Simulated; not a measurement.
Reactions of C3H6BCl (`C=CB(C)Cl`).

Calculated with an electronic-structure code (gas phase, PBE0-D4/def2-TZVP geometries, no zero-point term in ΔE). CBS: MP2 limit from def2 TZ/QZ plus the TZ coupled-cluster correction, frozen cores. This one scheme is used for every species. Functionals use def2-TZVPP. Elements past krypton have def2 core potentials. For Br, I, Se outer-core shells are correlated without core-valence functions, which leaves a few kJ/mol of doubt a bond. Scalar relativity is left out up to krypton. Each species was taken in one conformer, which may not be the lowest.

| reaction | PBE-D4 (kcal/mol) | r2SCAN-D4 (kcal/mol) |
| --- | --- | --- |
| `C=CB(C)Cl` + `OCNBCl` → `C=CB(Cl)CO` + `CNBCl` | 8.0 | 8.6 |
| `C=CB(C)Cl` + HCl → `CB(Cl)Cl` + `C=C` | -15.6 | -16.1 |
| `C=CB(C)Cl` + `BCCCl` → `BB(C)Cl` + `C=CCCCl` | 15.0 | 16.1 |
| `C=CB(C)Cl` + `C=C(O)NC` → `CNB(C)Cl` + `C=CC(=C)O` | -29.7 | -29.8 |
| `C=CB(C)Cl` + H₂Se → `CB(Cl)[SeH]` + `C=C` | -12.1 | -11.7 |
| `C=CB(C)Cl` + CH₄ → `CB(C)Cl` + `C=C` | 5.3 | 5.2 |
| `C=CB(C)Cl` + `C=C(Cl)I` → `CB(Cl)Cl` + `C=CC(=C)I` | -30.6 | -31.8 |
| `C=CB(C)Cl` + `C#CCO` → `C#CCOC=C` + `CBCl` | 15.4 | 15.6 |
| `C=CB(C)Cl` + `CB(O)Br` → `COB(C)Br` + `C=CBCl` | 24.0 | 24.8 |
| `C=CB(C)Cl` + `NCS` → `CSCN` + `C=CBCl` | 8.3 | 9.0 |

Give the CCSD(T)/CBS values in the same order. (Estimate.)

The calculation gave: 8.6, -15.2, 16.3, -30.9, -12.2, 4.9, -31.0, 17.6, 24.2, 9.4 kcal/mol.

Largest T1 diagnostic: 0.013, for `C#CCOC=C`.

Wall times of runs on species here (2 to 12 atoms): PBE-D4/def2-TZVPP single point (27 runs), 0.25 to 4.5 s each; PBE0-D4/def2-TZVP vibrational analysis (23 runs), 1.5 s to 5.1 min each. They ran on 2 to 4 threads of various AMD EPYC and Arm Neoverse processors (where recorded). Some hosts were shared with other jobs. The program was a development build.
